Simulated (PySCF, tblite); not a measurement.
Isomers of C5H10F3P, one GFN2-xTB conformer each. Single-point energies are computed at PBE0/pcSseg-1 (PySCF, gas phase, no added dispersion term), electronic only.

| SMILES | GFN2-xTB relative energy (kcal/mol) |
| --- | --- |
| CCCP(C)C(F)(F)F | 1.6 |
| CP(C)CCC(F)(F)F | 0.0 |
| CCP(C)CC(F)(F)F | 0.1 |
| CCPCCC(F)(F)F | 2.6 |

Conformers: `[CH3:1][CH2:2][CH2:3][P:4]([CH3:5])[C:6]([F:7])([F:8])[F:9]` with C1–C2–C3–P4 58°, C2–C3–P4–C5 171°; `[CH3:1][P:2]([CH3:3])[CH2:4][CH2:5][C:6]([F:7])([F:8])[F:9]` with C1–P2–C4–C5 177°, P2–C4–C5–C6 177°; `[CH3:1][CH2:2][P:3]([CH3:4])[CH2:5][C:6]([F:7])([F:8])[F:9]` with C1–C2–P3–C4 76°, C2–P3–C5–C6 171°; `[CH3:1][CH2:2][PH:3][CH2:4][CH2:5][C:6]([F:7])([F:8])[F:9]` with C1–C2–P3–C4 -82°, C2–P3–C4–C5 177°, P3–C4–C5–C6 60°.

Problem. What does PBE0/pcSseg-1 give for the same structures?

Solution. 
```tsv
SMILES	PBE0/pcSseg-1 E (Eh)	PBE0/pcSseg-1 (kcal/mol)	GFN2-xTB (kcal/mol)	point group
CP(C)CCC(F)(F)F	-836.75160	0.0	0.0	C1
CCP(C)CC(F)(F)F	-836.74651	3.2	0.1	C1
CCPCCC(F)(F)F	-836.73869	8.1	2.6	C1
CCCP(C)C(F)(F)F	-836.73565	10.0	1.6	C1
```

Both levels put the same isomer lowest; measured from each level's own lowest isomer, the values differ by up to 8.4 kcal/mol (CCCP(C)C(F)(F)F: 1.6 against 10.0). Neighbours under 2.5 kcal/mol apart (CCPCCC(F)(F)F and CCCP(C)C(F)(F)F) can change places with a better method, another conformer or zero-point energy.

Problem. Which frontier levels, dipoles and rotational constants go with these structures?

Solution. 
| SMILES | HOMO (eV, PBE0/pcSseg-1) | LUMO (eV) | dipole (D) | A, B, C (MHz) |
| --- | --- | --- | --- | --- |
| CP(C)CCC(F)(F)F | -6.88 | 1.00 | 2.47 | 2786, 586.9, 557.3 |
| CCP(C)CC(F)(F)F | -7.02 | 0.80 | 3.32 | 2849, 698.2, 650.9 |
| CCPCCC(F)(F)F | -7.00 | 0.74 | 2.81 | 3401, 617.8, 598.1 |
| CCCP(C)C(F)(F)F | -7.37 | 0.48 | 2.50 | 1859, 1032, 845.3 |

Problem. What happens when harmonic zero-point energies from GFN2-xTB frequencies are added?

Solution. 
```csv
SMILES,ZPE (kcal/mol),electronic (kcal/mol),with ZPE (kcal/mol)
CP(C)CCC(F)(F)F,89.6,0.0,0.0
CCP(C)CC(F)(F)F,89.8,3.2,3.4
CCPCCC(F)(F)F,89.8,8.1,8.3
CCCP(C)C(F)(F)F,90.2,10.0,10.6
```

The zero-point energies span 0.6 kcal/mol. The order is unchanged.

Wall time of the runs with 19 atoms in the input: PBE0/pcSseg-1 NMR shielding in PySCF (4 runs), 33 to 59 s each. They ran on one thread of various Arm Neoverse and Intel Xeon processors. Each time covers all that its run computed. The hosts were shared with other jobs.
